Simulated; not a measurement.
Problem. The radon ion Rn3+, [Hg] 6p3. Method: non-relativistic Kohn-Sham, r2SCAN, spin-polarised, spherical densities, point nucleus; meta-GGA in the generalised Kohn-Sham scheme; computed with a radial shooting solver on a logarithmic mesh with Libxc functionals. Every spin shell is full or empty, so the densities are truly spherical. Functionals are evaluated on that one density, not self-consistently. Rank these exchange functionals by their error against the exact value of the orbitals, and give that value: LDA, revPBE, OPTX, WC, AM05, SOGGA, APBE, TPSS, r2SCAN, Tao-Mo, TASK.

Solution. Exact: -386.584 hartree. From best to worst, with 100 (|E| - |E exact|)/|E exact| (equal figures are ties): APBE +0.19, r2SCAN -0.22, revPBE -0.30, TPSS -0.48, WC -0.65, Tao-Mo -0.87, TASK -1.79, SOGGA -1.80, OPTX +1.93, AM05 -3.55, LDA -3.73.

The calculation behind this took 0.21 s of wall time on one thread (processor not recorded).
